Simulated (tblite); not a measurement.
Compound: C3H9NSSi2.
SMILES with atom numbers: `[CH3:1][S:2][Si@:3]([CH3:4])([SiH3:5])[C:6]#[N:7]` (hydrogens: H8, H9, H10 on C1; H11, H12, H13 on C4; H14, H15, H16 on Si5)

Computed geometry: GFN2-xTB, gas phase.

Q: List the bond lengths, angles and torsions at this level.

A: 
```
                     bond  length (Å)   order
                    C1–S2       1.818  single
                   S2–Si3       2.177  single
                   Si3–C4       1.899  single
                  Si3–Si5       2.331  single
                   Si3–C6       1.878  single
                    C6≡N7       1.147  triple
     C1–H8, C1–H9, C1–H10       1.086  single
   C4–H11, C4–H12, C4–H13       1.086  single
Si5–H14, Si5–H15, Si5–H16       1.464  single
```

Bonds in one row agree within 0.01 Å and their mean is given. Orders are formal, as drawn. A selection of angles:
```
      angle  degrees
   S2–C1–H8    109.6
  S2–C1–H10    106.5
   H8–C1–H9    110.5
  H8–C1–H10    110.1
  C1–S2–Si3    100.2
  S2–Si3–C4    105.5
 S2–Si3–Si5    113.5
  S2–Si3–C6    103.0
 C4–Si3–Si5    117.8
  C4–Si3–C6    106.0
 Si5–Si3–C6    109.8
 Si3–C4–H11    111.8
 H11–C4–H12    107.6
Si3–Si5–H14    110.7
Si3–Si5–H15    109.6
H14–Si5–H15    108.7
H14–Si5–H16    107.7
  Si3–C6–N7    176.0
```

Dihedral angles: C1–S2–Si3–C4 -163° (antiperiplanar).

Si5 (SiH3 silicon) is tetrahedral (angles from 107.7° to 111.9°). Of the pairs four or more bonds apart, C6···H8 is among the closest relative to their van der Waals radii: 2.80 Å, 97 % of the sum of Bondi's values. The 2 C–Si bonds span 1.878 Å (Si3–C6, drawn single) to 1.899 Å (Si3–C4, drawn single), a spread of 0.021 Å. S2 (sulfur bonded to C and Si) is bent (angle 100.2°). Si3 (four-coordinate silicon) is distorted tetrahedral (angles from 103.0° to 117.8°).

Point group: C1 (no symmetry element, even within 0.4 Å). Its lowest GFN2-xTB frequency is 19i cm⁻¹, too small to tell a flat minimum from a shallow saddle. The numbers are those of one conformer.

Hardware: Arm Neoverse N1, one thread (shared host). Cost: 0.77 s of wall time. These figures are those of the optimisation.
